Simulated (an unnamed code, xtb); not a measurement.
One start, two levels: [WCl5]+ (intended: SMILES [Cl][W+]([Cl])([Cl])([Cl])[Cl]), positions of W1 and Cl5 exchanged.

```xyz
6

W      1.4893    -1.4338     0.7183
Cl    -0.0617     0.5497    -2.1170
Cl     1.4216     1.6777     0.3952
Cl    -1.4258    -1.6748    -0.3927
Cl     0.0027    -0.0028    -0.0021
Cl    -1.4262     0.8840     1.3981
```
Charge +1, spin multiplicity 1.

With GFN2-xTB in xtb the first stationary point (minimum) lies 14.24 eV below the start; the intended bonds are there; point group D3h.

Q: What does PBE0/def2-TZVP with def2 ECPs, restricted (unnamed code) give from the same start?

A: A different structure: the first stationary point (not proven a minimum (small imaginary modes left: 12i cm⁻¹)) lies 15.14 eV below the start; its bonds differ from the intended ones (W1–Cl2 missing; Cl2–Cl5 present); point group Cs.
Distances (Å): W1–Cl3 2.181, W1–Cl4 2.181, W1–Cl5 2.131, W1–Cl6 2.190, Cl2–Cl5 2.240; angles (°): Cl3–W1–Cl4 121.0, Cl3–W1–Cl5 104.4, Cl3–W1–Cl6 108.1, Cl4–W1–Cl5 104.6, Cl4–W1–Cl6 108.3, Cl5–W1–Cl6 110.1, W1–Cl5–Cl2 119.3. Spin–orbit coupling is left out, which matters for heavy atoms.
GFN2-xTB: The atoms move far (RMSD 1.57 Å between start and end), with W returning to the centre.
PBE0: Another start of this set ends 2.38 eV lower at this level (the intended structure, SMILES [Cl][W+]([Cl])([Cl])([Cl])[Cl]; D3h).
PBE0: The multiplicity was held at 1; other spin states were not compared, and one may lie lower. Bonds are judged by distance (1.2 times the sum of covalent radii, 1.32 for bridging hydrogen, 1.5 where pieces are held stiffly; atoms across a flat four-ring of two O, N, S or halogen bridges, and doubly bridged s-block atoms, are not joined).
